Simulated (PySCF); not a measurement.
C3H5FO2. Atoms are numbered in the order given.

```xyz
11

C     -1.3927    -0.5534     1.0844
C     -0.6195     0.4242     0.2293
F     -1.2553     0.6235    -0.9655
C      0.8100    -0.0443     0.0169
O      1.5241    -0.3755     0.9262
O      1.1875    -0.0306    -1.2577
H     -1.5001    -1.5135     0.5586
H     -0.8575    -0.7246     2.0276
H     -2.3936    -0.1556     1.2997
H     -0.5422     1.4006     0.7434
H      2.1108    -0.3289    -1.2706
```

Geometry: PBE0-D3(BJ)/def2-SVP. One conformer was computed; it need not be the lowest.

Computed with PBE0-D3(BJ)/def2-SVP run with PySCF.

Harmonic, unscaled wavenumbers; measured fundamentals usually lie a few per cent lower.

| mode | ν (cm⁻¹) | IR (km/mol) | Raman (Å⁴/amu) | depolarisation | moving atoms (share of kinetic energy) |
|---|---|---|---|---|---|
| 1 | 40 | 4.8 | 0.6 | 0.75 | O 57 %, F 17 %, C 16 %, H 11 % |
| 2 | 236 | 0.6 | 0.2 | 0.74 | H 93 % |
| 3 | 249 | 5.8 | 0.3 | 0.67 | O 34 %, C 30 %, F 18 %, H 18 % |
| 4 | 311 | 0.4 | 0.9 | 0.61 | O 31 %, F 26 %, C 23 %, H 20 % |
| 5 | 409 | 1.8 | 1.2 | 0.75 | C 39 %, F 29 %, H 26 % |
| 6 | 523 | 0.9 | 2.2 | 0.52 | O 45 %, F 31 %, C 17 % |
| 7 | 569 | 58.9 | 1.5 | 0.67 | C 39 %, O 30 %, H 28 % |
| 8 | 657 | 90.2 | 2.9 | 0.63 | H 70 %, C 15 %, O 14 % |
| 9 | 764 | 55.5 | 3.8 | 0.19 | C 45 %, H 28 %, O 25 % |
| 10 | 832 | 11.5 | 5.4 | 0.16 | C 41 %, H 38 %, O 19 % |
| 11 | 939 | 3.7 | 2.7 | 0.72 | H 51 %, C 31 %, F 14 % |
| 12 | 1070 | 21.7 | 1.8 | 0.62 | H 54 %, C 39 % |
| 13 | 1141 | 23.9 | 3.1 | 0.52 | C 58 %, H 37 % |
| 14 | 1194 | 83.9 | 2.9 | 0.71 | C 49 %, H 28 %, F 22 % |
| 15 | 1217 | 190.3 | 3.4 | 0.45 | H 53 %, O 39 % |
| 16 | 1323 | 5.4 | 1.2 | 0.75 | H 69 %, C 30 % |
| 17 | 1355 | 20.8 | 7.0 | 0.66 | H 76 %, C 22 % |
| 18 | 1388 | 27.8 | 3.5 | 0.47 | H 69 %, C 31 % |
| 19 | 1439 | 61.8 | 4.5 | 0.73 | H 47 %, C 45 % |
| 20 | 1459 | 29.2 | 12.7 | 0.75 | H 88 %, C 12 % |
| 21 | 1479 | 33.0 | 6.5 | 0.75 | H 72 %, C 25 % |
| 22 | 1899 | 271.3 | 4.0 | 0.27 | C 64 %, O 34 % |
| 23 | 3060 | 14.3 | 108.0 | 0.24 | H 92 % |
| 24 | 3076 | 7.3 | 110.3 | 0.01 | H 97 % |
| 25 | 3178 | 7.2 | 63.4 | 0.69 | H 90 %, C 10 % |
| 26 | 3196 | 2.1 | 52.6 | 0.75 | H 90 %, C 10 % |
| 27 | 3799 | 90.2 | 112.3 | 0.29 | H 94 % |
